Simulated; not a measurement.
Reactions of CH8B2N2, SMILES `CBNBN`.

Gas-phase electronic energies from the program, PBE0-D4/def2-TZVP geometries. CBS: MP2 limit from def2 TZ/QZ plus the TZ coupled-cluster correction, frozen cores. This one scheme is used for every species, atoms too. DFT in def2-TZVPP. No spin–orbit coupling; open shells (•) take unrestricted orbitals. Spin–orbit coupling would lower the free atoms: a little for B, C. Each species was taken in one conformer, which may not be the lowest.

```csv
reaction,CCSD(T)/CBS(def2) (kcal/mol)
`CBNBN` → 2 B• + C• + 8 H• + 2 N•,?
`CBNBN` + `O[SiH2]F` → `NBO[SiH2]F` + `CBN`,-10.0
`CBNBN` + `CBC` → `CBBC` + `CNBN`,54.4
`CBNBN` + `C1[SiH2][SiH2]1` → `CB[SiH]1C[SiH2]1` + `NBN`,21.7
`CBNBN` + `CC(C)Cl` → `CC(Cl)BN` + `CBNC`,28.7
```

(1) Fill in the missing values. (Best estimate.)

Largest T1 diagnostic: 0.014, for B•.

Results:

(1) The program gave: `CBNBN` → 2 B• + C• + 8 H• + 2 N•: +1209.8 kcal/mol.

Wall times of runs on species here: CCSD(T)/def2-TZVPP single point (13 runs), 16 s to 14 min each. They ran on 2 to 4 threads of AMD EPYC 7B13 or Arm Neoverse V1 (where recorded). Some shared hosts; development build.
